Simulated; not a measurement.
Reactions of AlH$_{4}$NSe (`[NH2][AlH][SeH]`).

Program: an electronic-structure code. Geometries: PBE0-D4/def2-TZVP. ΔE: electronic, gas phase. CCSD(T)/CBS is the MP2 limit (def2-TZVPP, def2-QZVPP) plus CCSD(T) − MP2 in def2-TZVPP, frozen cores. This one scheme is used for every species. DFT in def2-TZVPP. def2 core potentials past Kr. For Ge, Se, Sn outer-core shells are correlated without core-valence functions, which leaves a few kJ/mol of doubt a bond. Scalar relativity is left out up to krypton. One conformer a species, not always the lowest.

```
                                                                         reaction  MP2/CBS(def2) (eV)  PBE-D4 (eV)  CCSD(T)/CBS(def2) (eV)
               `[NH2][AlH][SeH]` + `FC[SiH3]` → `FC([SiH3])[SeH]` + `[NH2][AlH2]`                1.65         1.53                    1.63
                `[NH2][AlH][SeH]` + `OB(Cl)CCl` → `Cl[CH2][AlH][SeH]` + `NB(O)Cl`                0.02        -0.03                    0.02
                   `[NH2][AlH][SeH]` + `[F][GeH3]` → `[NH2][AlH][GeH2][F]` + H₂Se                1.09         0.84                    0.99
  `[NH2][AlH][SeH]` + `[CH3][GeH2][Cl]` → `[CH3][GeH]([Cl])[SeH]` + `[NH2][AlH2]`                0.59         0.54                    0.61
                            `[NH2][AlH][SeH]` + `C=O` → `[NH2][AlH][CH]=O` + H₂Se                1.54         1.36                    1.46
       `[NH2][AlH][SeH]` + `F[SiH2]N[SiH3]` → `[SiH3][NH][AlH][SeH]` + `N[SiH2]F`               -0.04        -0.04                   -0.03
                        `[NH2][AlH][SeH]` + `N[SiH3]` → `N[SiH2][AlH][SeH]` + NH₃                1.10         0.77                    1.01
`[NH2][AlH][SeH]` + `[F][GeH]([F])[F]` → `[F][Ge]([F])([F])[SeH]` + `[NH2][AlH2]`                0.76         0.64                    0.74
             `[NH2][AlH][SeH]` + `[SiH3]BCl` → `[SiH3]B(Cl)[SeH]` + `[NH2][AlH2]`                0.34         0.28                    0.38
  `[NH2][AlH][SeH]` + `[OH][SnH2][AlH2]` → `[AlH2][AlH][SeH]` + `[NH2][SnH2][OH]`                1.41         1.27                    1.32
```

Largest T1 diagnostic: 0.015, for `C=O`.

Wall-clock times of runs on species here (3 to 10 atoms): PBE-D4/def2-TZVPP single point (27 runs), 0.4 to 3.9 s each on 2 to 4 threads; CCSD(T)/def2-QZVPP single point (7 runs), 5.5 to 77 s each on 2 to 4 threads, plus one NVIDIA H100 GPU for 2 of the runs; PBE0-D4/def2-TZVP relaxation (27 runs), 2.4 s to 2 min each on 2 to 4 threads, plus one NVIDIA H100 GPU for one of the runs; PBE0-D4/def2-TZVP vibrational analysis (22 runs), 4 s to 3.5 min each on 2 to 4 threads, plus one NVIDIA H100 GPU for one of the runs. They ran on various AMD EPYC, Arm Neoverse and Intel Xeon processors (where recorded). Some hosts and some GPUs were shared with other jobs. The program was a development build.
